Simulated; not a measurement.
A set of 12 reactions (group exchange), with CCSD(T)/CBS values in kJ/mol:

```json
{"reaction": "`BC1(B)C[SiH2]1` + `C=CC(=C)F` → `B/C=C(\\F)C=C` + `BC1C[SiH2]1`", "ΔE": "12.2"}
{"reaction": "`CBC(C)Cl` + `C=CS[SiH2]C` → `CBS[SiH2]C` + `C=CC(C)Cl`", "ΔE": "-104.6"}
{"reaction": "`BC(C)=O` + `[OH][GeH3]` → `[BH2][GeH2][OH]` + `CC=O`", "ΔE": "11.4"}
{"reaction": "`BC(C)=O` + `CO[SiH]([SiH3])Cl` → `BO[SiH]([SiH3])Cl` + `CC(C)=O`", "ΔE": "-212.9"}
{"reaction": "`C=C(O)NC` + `NBO[SiH3]` → `CB(N)O[SiH3]` + `C=C(N)O`", "ΔE": "-67.7"}
{"reaction": "`N[AsH][TeH]` + `CC[SiH3]` → `CC[SiH2][TeH]` + `N[AsH2]`", "ΔE": "-1.2"}
{"reaction": "`B1N[SiH2]1` + `OC(O)=CCl` → `ClB1N[SiH2]1` + `C=C(O)O`", "ΔE": "-140.3"}
{"reaction": "`C=N[SiH](C)Cl` + `C=C(C)CN` → `C=N[SiH](N)Cl` + `C=C(C)CC`", "ΔE": "-84.5"}
{"reaction": "`O[BH][AlH][F]` + `C=O` → `O=[CH][AlH][F]` + `BO`", "ΔE": "-18.7"}
{"reaction": "`C[SiH2][SiH2]O` + `CC(C)(C)NN` → `C[SiH2][SiH](N)O` + `CC(C)(C)N`", "ΔE": "-230.6"}
{"reaction": "`CS[SiH2][SiH3]` + `C[SiH](N)O` → `N[SiH](O)[SiH2][SiH3]` + `CSC`", "ΔE": "108.7"}
{"reaction": "`[BH2][SnH2][C]#C` + `CCl` → `[BH2][SnH2][CH2]Cl` + `C#C`", "ΔE": "30.3"}
```

Isolated molecules relaxed with PBE0-D4/def2-TZVP; ΔE leaves out vibrations. CCSD(T)/CBS is the MP2 limit (def2-TZVPP, def2-QZVPP) plus CCSD(T) − MP2 in def2-TZVPP, frozen cores. This one scheme is used for every species. Functionals use def2-TZVPP. B3LYP here is the variant with VWN-RPA as its local correlation; programs differ in this. def2 core potentials past Kr. For As, Ge, Sn, Te outer-core shells are correlated without core-valence functions, which leaves a few kJ/mol of doubt a bond. Scalar relativity is left out up to krypton. Each species was taken in one conformer, which may not be the lowest. Close contacts that the SMILES don't draw, and that count in the energies: Cl···B 2.30 Å in `CBC(C)Cl`; O···B 1.75 Å in `BC(C)=O`; Cl···B 2.10 Å in `[BH2][SnH2][CH2]Cl`.

**Question.** Give the mean, mean absolute and largest difference (level minus CCSD(T)/CBS, kJ/mol) for: PBE-D4, r2SCAN-D4, ωB97X-V, B2PLYP, r2SCAN, PBE0, B3LYP, HF/def2-TZVPP, SCS-MP2/def2-TZVPP, CCSD/def2-TZVPP, CCSD(T)/def2-TZVPP, HF/def2-QZVPP, MP2/def2-QZVPP, MP2/CBS(def2). (Best estimate.)

**Answer.** The program gave:
```tsv
level	mean	mean absolute	largest
PBE-D4	4.3	11.9	23.7
r2SCAN-D4	1.8	6.0	14.4
ωB97X-V	3.0	4.6	12.2
B2PLYP	1.6	4.0	11.1
r2SCAN	1.9	5.9	14.3
PBE0	2.7	6.4	11.2
B3LYP	2.7	6.1	14.0
HF/def2-TZVPP	-0.2	13.4	65.8
SCS-MP2/def2-TZVPP	0.9	3.1	15.0
CCSD/def2-TZVPP	0.5	3.6	18.2
CCSD(T)/def2-TZVPP	1.2	2.3	8.7
HF/def2-QZVPP	-0.2	13.5	66.1
MP2/def2-QZVPP	-1.0	3.7	-8.2
MP2/CBS(def2)	-1.5	4.1	-9.9
```

The largest T1 diagnostic in the set is 0.017, for `BC(C)=O` (customary mark 0.02).

CCSD(T)/CBS is a level of theory with its own doubt, and the functionals carry their triple-zeta basis error, so these figures describe this set and don't rank the functionals.

Wall times of runs on species here (4 to 18 atoms): PBE-D4/def2-TZVPP single point (47 runs), 0.4 to 5.5 s each on 2 to 4 threads, plus one NVIDIA H100 GPU for one of the runs; r2SCAN-D4/def2-TZVPP single point (47 runs), 0.65 to 9 s each on 2 to 4 threads, plus one NVIDIA H100 GPU for one of the runs; wB97X-V/def2-TZVPP single point (47 runs), 0.85 to 15 s each on 2 to 4 threads, plus one NVIDIA H100 GPU for one of the runs; CCSD(T)/def2-QZVPP single point (5 runs), 7 to 37 s each on 2 to 4 threads; PBE0-D4/def2-TZVP relaxation (47 runs), 2.2 s to 2 min each on 2 to 4 threads, plus one NVIDIA H100 GPU for one of the runs; CCSD(T)/def2-TZVPP single point (47 runs), 1 s to 15 min each on 2 to 4 threads, plus one NVIDIA H100 GPU for 3 of the runs. They ran on various AMD EPYC, Arm Neoverse and Intel Xeon processors (where recorded). Some hosts and some GPUs were shared, so the times are rough. The program was a development build.
